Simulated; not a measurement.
C$_{6}$H$_{13}$ (SMILES [CH2]CCCCC), doublet, at a GFN2-xTB geometry. Base run: PBE/STO-3G.

Input for the program:
Input:
```yaml
crystal:
  periodic: [false, false, false]
  atoms:
    - {symbol: C, position_ang: [-2.98430396, -0.66041146, -0.04973240]}
    - {symbol: C, position_ang: [-1.58600614, -0.51915247, 0.38081968]}
    - {symbol: C, position_ang: [-0.85691671, 0.60359329, -0.40073596]}
    - {symbol: C, position_ang: [0.57074552, 0.84124676, 0.08712427]}
    - {symbol: C, position_ang: [1.52002337, -0.31817981, -0.20726247]}
    - {symbol: C, position_ang: [2.95401446, 0.02034191, 0.18271071]}
    - {symbol: H, position_ang: [-3.22259204, -1.20158113, -0.94514443]}
    - {symbol: H, position_ang: [-3.76064498, -0.08153014, 0.41167488]}
    - {symbol: H, position_ang: [-1.53785710, -0.27248627, 1.44434508]}
    - {symbol: H, position_ang: [-1.04629639, -1.45351122, 0.20928618]}
    - {symbol: H, position_ang: [-0.84553535, 0.34537543, -1.46144559]}
    - {symbol: H, position_ang: [-1.43041506, 1.52616864, -0.28778204]}
    - {symbol: H, position_ang: [0.55920612, 1.03502542, 1.16245642]}
    - {symbol: H, position_ang: [0.95525016, 1.73927111, -0.40434564]}
    - {symbol: H, position_ang: [1.48038554, -0.55392746, -1.27334677]}
    - {symbol: H, position_ang: [1.20274833, -1.20545720, 0.34319572]}
    - {symbol: H, position_ang: [3.61586505, -0.81709521, -0.02581457]}
    - {symbol: H, position_ang: [3.01601134, 0.25037650, 1.24428674]}
    - {symbol: H, position_ang: [3.30853527, 0.88474228, -0.37490878]}
basis:
  gaussian:
    orbitals: STO-3G
hamiltonian:
  xc: pbe
magnetization: {spin_polarized: true, initial_magnetization: 1}
```

Each row names what was changed in the base input (with any setting that the change needs).

```csv
change,E (Eh),SCF-reference <S^2>
base,-233.23574,0.753
functional = PBE-QIDH,-233.05180,0.759
functional = blyp; dispersion = d3bj,-233.41187,0.753
functional = wB97X,-233.57069,0.755
functional = B2PLYP,-233.13566,0.757
functional = b3lyp5,-233.40614,0.754
functional = PBE0-DH,-233.25370,0.757
functional = pbe0,-233.32187,0.755
functional = hf,-231.97841,0.765
functional = wB97M-V,-233.51885,0.754
functional = hse06,-233.30501,0.755
functional = b3lyp,-233.58480,0.754
functional = r2scan,-233.45370,0.756
```

Totals shift with the method and basis; they matter in differences.
